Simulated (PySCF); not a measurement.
# Telling isomers of C$_{8}$H$_{12}$O apart by NMR

One conformer, relativity neglected, no solvent, averaged over atoms made equivalent by symmetry, fast rotation or ring inversion. Coordinates at the GFN2-xTB level; PBE0/pcSseg-1 with gauge-including orbitals; PySCF.

Chemical shifts δ = σref − σ; TMS for ¹H (31.72 ppm) and ¹³C (186.93 ppm), all at this level. Where no couplings were computed, multiplicities follow the n + 1 count of equivalent neighbours, and m marks all less simple cases (inequivalent or close neighbours, rings, F or P nearby). Shifts are as computed. Against solution values, carbons near 30 ppm lie about +3 ppm off and those near 130 ppm about +5 ppm. Of 1211 compounds with measured shifts, 218 miss one by over three times the rms of a fit or turn the order of signals round; such compounds aren't used in these exercises.

(1) Tabulate the signals of `C1CC1[C@H]1C[C@@H]2O[C@@H]2C1`, `C=C1CC/C1=C(\C)OC`, `CC(C)(C)c1ccco1`, `C=C(OC)[C@@H]1C=C(C)C1`, `C=C(C)C1=C(COC)C1` and their relative energies.

(2) What is the quickest way to tell C1CC1[C@H]1C[C@@H]2O[C@@H]2C1 from C=C(C)C1=C(COC)C1?

(3) What is the quickest way to tell C=C1CC/C1=C(\C)OC from CC(C)(C)c1ccco1?

(4) What is the quickest way to tell C=C1CC/C1=C(\C)OC from C=C(OC)[C@@H]1C=C(C)C1?

## Answers

(1) 
| SMILES | carbon types | δC | δH | E rel. (kcal/mol) |
| --- | --- | --- | --- | --- |
| C1CC1[C@H]1C[C@@H]2O[C@@H]2C1 | 4×CH 4×CH2 | 53.9, 42.6, 38.0, 18.0, 6.1 | 3.04 (m, 2H), 2.21 (m, 2H), 1.20 (m, 2H), 0.82 (m, 1H), 0.44 (m, 2H), 0.20 (m, 1H), 0.04 (m, 2H) | 28.6 |
| C=C1CC/C1=C(\C)OC | 3×C 3×CH2 2×CH3 | 154.6, 151.0, 119.5, 110.9, 55.1, 27.4, 25.1, 14.6 | 5.42 (br s, 1H), 5.04 (br s, 1H), 3.87 (s, 3H), 2.58 (m, 2H), 2.53 (m, 2H), 1.95 (s, 3H) | 42.8 |
| CC(C)(C)c1ccco1 | 2×C 3×CH 3×CH3 | 169.8, 145.4, 116.9, 109.1, 35.6, 30.6 | 7.47 (m, 1H), 6.53 (m, 1H), 6.28 (m, 1H), 1.34 (s, 9H) | 0.0 |
| C=C(OC)[C@@H]1C=C(C)C1 | 2×C 2×CH 2×CH2 2×CH3 | 177.5, 157.8, 138.9, 79.2, 55.9, 45.5, 45.0, 19.9 | 5.94 (d, 1H), 4.31 (br s, 1H), 3.74 (br s, 1H), 3.67 (s, 3H), 3.15 (m, 1H), 2.77 (m, 1H), 2.13 (m, 1H), 1.91 (s, 3H) | 44.3 |
| C=C(C)C1=C(COC)C1 | 3×C 3×CH2 2×CH3 | 141.2, 124.8, 122.1, 119.4, 77.1, 61.4, 25.0, 11.7 | 5.63 (br s, 1H), 5.47 (br s, 1H), 4.68 (s, 2H), 3.63 (s, 3H), 2.17 (s, 3H), 1.18 (s, 2H) | 68.0 |

Energies are electronic energies at PBE0/pcSseg-1 on these geometries, without zero-point or thermal terms, each for the one conformer computed, which needn't be the lowest.

(2) Count the carbon signals: 5 against 8. The first has an epoxide ring carbon (CH) at 53.9 ppm, the second a fully substituted alkene carbon (C) at 141.2 ppm. In the proton spectra the most deshielded non-exchanging signals are 3.04 (m, 2H) and 5.63 (br s, 1H).

(3) Count the carbon signals: 8 against 6. The first has a terminal =CH2 carbon at 110.9 ppm, the second an aromatic CH next to the ring oxygen at 145.4 ppm. Their most deshielded carbons lie at 154.6 and 169.8 ppm. In the proton spectra the most deshielded non-exchanging signals are 5.42 (br s, 1H) and 7.47 (m, 1H).

(4) Both give the same number of carbon signals, but DEPT or the intensities differ. The first has a β carbon of an enol-ether or enamine type C=C (C) at 119.5 ppm, the second an alkene CH at 138.9 ppm. Their most deshielded carbons lie at 154.6 and 177.5 ppm. In the proton spectra the most deshielded non-exchanging signals are 5.42 (br s, 1H) and 5.94 (d, 1H).

Time and hardware: 5 timed runs behind this (PBE0/pcSseg-1 NMR shielding; inputs of 21 atoms) needed 34 to 73 s of wall time each (median 40 s), on one thread of Arm Neoverse N1 or Arm Neoverse V1 (where recorded). Some hosts were shared, so the times are rough.
